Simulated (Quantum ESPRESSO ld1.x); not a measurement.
The numbers below are computed, except where a source is named.
These are the eigenvalues of the occupied orbitals of an atom or ion with whole-number occupations (eV). Level of theory: scalar-relativistic Kohn-Sham, LDA (Slater exchange, Perdew-Zunger correlation), spin-polarised, spherical densities, point nucleus (ld1.x of Quantum ESPRESSO 7.5).

1s up: -118848
1s down: -118847
2s up: -24513.8
2s down: -24509.3
2p up: -20838.5
2p down: -20834.5
3s up: -8201.22
3s down: -8198.08
3p up: -7173.96
3p down: -7170.57
3d up: -6312.17
3d down: -6307.93
4s up: -3806.86
4s down: -3796.06
4p up: -3430.34
4p down: -3419.74
4d up: -3088.65

Which element is it, and in what charge state? The configuration may be excited. Open shells, if any, are filled with parallel spins first.

Answer. Z = 92, uranium, charge +53: U53+ in [Kr] 4d3. The list shows which subshells hold electrons but not how many an open one holds; the 1s level, -4367.6 hartree, gives Z - s = 93.5 by -(Z - s)^2/2, which with screening and relativity narrows Z to a few neighbours, and the depths of the outer levels then fix element, charge and occupations together.

Time and hardware: the run behind this needed 0.72 s (wall time) on one thread (processor not recorded).
